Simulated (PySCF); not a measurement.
# Structure from NMR data

An unknown has the formula C$_{4}$H$_{12}$N$_{2}$Si. Its calculated NMR data are:

1H NMR (600 MHz, computed): δ 6.45 (q, 1H), 5.02 (s, 3H), 3.59 (q, 2H), 2.08 (d, 3H), 1.07 (t, 3H).

13C{1H} NMR (computed): δ 131.3 (CH), 61.6 (CH2), 18.3 (CH3), 17.9 (CH3).

No relativistic terms, equivalent nuclei averaged, one computed conformer, isolated molecule. GIAO PBE0/pcSseg-1 shieldings; coordinates at the GFN2-xTB level; PySCF 2.14.

Shifts are taken against calculated references (same method and geometry level): TMS for 1H and 13C.

Task: Which candidate is it?
A. C/C=N\N([SiH3])CC
B. C[Si](N)(N)C1CC1
C. C[C@H]1CC[Si]1(N)N
D. CC/C(C)=N\N[SiH3]
E. CC(C)/C=N\N[SiH3]

Result: A. 

1. Rings plus π bonds: 1 (no ring in the answer).
2. 4 carbon signals for 4 carbons: no two carbons are equivalent.
3. Carbon types of the structure: 1 × CH, 1 × CH2, 2 × CH3, leaving 3 H on heteroatoms.
4. δC 131.3: C=N carbon.
5. δC 61.6: sp3 CH2 bonded to N; pulled downfield by the heteroatom.
6. δC 18.3, 17.9: methyl carbon; aliphatic region, no heteroatom directly attached.
7. δH 3.59: hydrogen on an sp3 CH2 bonded to N; its carbon carries N, which withdraws density.
8. δH 2.08, 1.07: hydrogen on a methyl carbon.

The others: CC(C)/C=N\N[SiH3] would give 3 carbon signals, not 4; C[C@H]1CC[Si]1(N)N would give 6 signals for carbon-bound and other non-exchanging H, not 5; C[Si](N)(N)C1CC1 would give 3 carbon signals, not 4; CC/C(C)=N\N[SiH3] would give 4 signals for carbon-bound and other non-exchanging H, not 5.

Shifts are as computed. Against solution values, carbons near 30 ppm lie about +3 ppm off and those near 130 ppm about +5 ppm. Of 1211 compounds with measured shifts, 218 miss one by over three times the rms of a fit or turn the order of signals round; such compounds aren't used in these exercises. Multiplicities follow the n + 1 count of equivalent neighbours, as no J values were calculated; m marks all less simple cases, F and P coupling included.

Run times: 5 timed runs behind this (PBE0/pcSseg-1 NMR shielding; inputs of 19 atoms) needed 27 s to 1.9 min of wall time each (median 64 s), on one thread of various Arm Neoverse and Intel Xeon processors (where recorded). Some hosts were shared with other jobs.
